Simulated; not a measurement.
The numbers below are computed, except where a source is named.
Species: U76+. Configuration: [Ne] 3s2 3p4.

Code: a radial shooting solver on a logarithmic mesh with Libxc functionals. Model: scalar-relativistic Kohn-Sham, LDA (Slater exchange, VWN5 correlation), spin-polarised, spherical densities, finite nucleus; open shells are filled with parallel spins first (spin-orbit coupling, left out, can overturn this in heavy ions); Fermi nuclear charge, rms radius 5.8571 fm.

Energy parts (eV):
part                       energy
total                  -558483.43
kinetic                 685243.83
electron-nucleus      -1284235.13
Hartree                  46158.31
exchange-correlation     -5650.44

Orbitals (lengths in bohr, moments of r in powers of bohr; <r^-3> diverges for s and p1/2; r(90%) holds 90 % of the orbital's charge):
| orbital | occ. | eigenvalue (eV) | r(90%) | <r^2> | <r^4> | <r^-3> |
|---|---|---|---|---|---|---|
| 1s up | 1 | -122765.3 | 0.0253 | 0.0002621 | 1.961e-07 | - |
| 1s down | 1 | -122754.4 | 0.0253 | 0.0002621 | 1.961e-07 | - |
| 2s up | 1 | -28351.90 | 0.0887 | 0.003845 | 0.00002572 | - |
| 2s down | 1 | -28343.03 | 0.0887 | 0.003844 | 0.00002569 | - |
| 2p up | 3 | -24735.46 | 0.0862 | 0.003407 | 0.00002292 | 48450 |
| 2p down | 3 | -24724.43 | 0.0861 | 0.003406 | 0.00002289 | 48440 |
| 3s up | 1 | -11301.70 | 0.203 | 0.02207 | 0.0007174 | - |
| 3s down | 1 | -11275.91 | 0.203 | 0.02208 | 0.0007188 | - |
| 3p up | 3 | -10261.53 | 0.208 | 0.02276 | 0.0007869 | 13870 |
| 3p down | 1 | -10235.85 | 0.208 | 0.02278 | 0.0007890 | 13860 |
| 3d up | 0 | -9541.804 | 0.190 | 0.01798 | 0.0005327 | 1594 |
| 3d down | 0 | -9519.128 | 0.190 | 0.01797 | 0.0005330 | 1597 |
| 4s up | 0 | -5961.478 | 0.368 | 0.07682 | 0.008125 | - |
| 4s down | 0 | -5950.978 | 0.369 | 0.07702 | 0.008166 | - |

The highest occupied level is 3p down at -10235.8 eV. Summed over all electrons, <r^2> = 0.1639 bohr^2, which gives a Langevin (diamagnetic) susceptibility term of -0.13 x 10^-6 cm^3/mol. Spin moment in Bohr magnetons: 2. For comparison, the ionisation energy in NIST's Atomic Spectra Database is 10040 eV (theoretical). In exact Kohn-Sham theory the highest level is minus the ionisation energy; the functional's error, spin-orbit coupling or QED terms that a run lacks, the filling of open shells and the uncertainty of a tabulated value can all part the two.

The run behind this took 0.12 s of wall time on one thread (processor not recorded).
